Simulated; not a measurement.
Reactions of BrHOSn, SMILES `[OH][Sn][Br]`.

Program: an electronic-structure code. Geometries: PBE0-D4/def2-TZVP. ΔE: electronic, gas phase. CBS: MP2 limit from def2 TZ/QZ plus the TZ coupled-cluster correction, frozen cores. This one scheme is used for every species. Functionals use def2-TZVPP. def2 core potentials past Kr. For Br, Sn outer-core shells are correlated without core-valence functions, which leaves a few kJ/mol of doubt a bond. Scalar relativity is left out up to krypton. Each species was taken in one conformer, which may not be the lowest.

```tsv
reaction	MP2/CBS(def2) (kJ/mol)	PBE0-D4 (kJ/mol)
`[OH][Sn][Br]` + CH₃SH → `C[S][Sn][OH]` + HBr	51	50
`[OH][Sn][Br]` + H–F → `[OH][Sn][F]` + HBr	49	46
`[OH][Sn][Br]` + H₂O → `[OH][Sn][OH]` + HBr	78	80
`[OH][Sn][Br]` + HBr → `[Br][Sn][Br]` + H₂O	-89	-91
`[OH][Sn][Br]` + silanol → `[OH][Sn][O][SiH3]` + HBr	53	59
`[OH][Sn][Br]` + CH₃OH → `C[O][Sn][OH]` + HBr	77	82
`[OH][Sn][Br]` + dimethylamine → `C[N](C)[Sn][OH]` + HBr	100	109
`[OH][Sn][Br]` + ethane → `C[CH2][Sn][Br]` + H₂O	96	96
`[OH][Sn][Br]` + CH₃OH → `C[O][Sn][Br]` + H₂O	-19	-13
`[OH][Sn][Br]` + NH₃ → `[NH2][Sn][Br]` + H₂O	15	15
```

Q: Give the CCSD(T)/CBS values in the same order. (Estimate.)

A: The calculation gave: 51, 43, 74, -85, 50, 75, 101, 96, -16, 16 kJ/mol.

Largest T1 diagnostic: 0.018, for `[OH][Sn][F]`.

Wall times of runs on species here (2 to 12 atoms): PBE0-D4/def2-TZVPP single point (20 runs), 0.15 to 4.2 s each; PBE0-D4/def2-TZVP vibrational analysis (20 runs), 0.8 s to 4.2 min each. They ran on 2 to 4 threads of various AMD EPYC, Arm Neoverse and Intel Xeon processors (where recorded). Some hosts were shared with other jobs. The program was a development build.
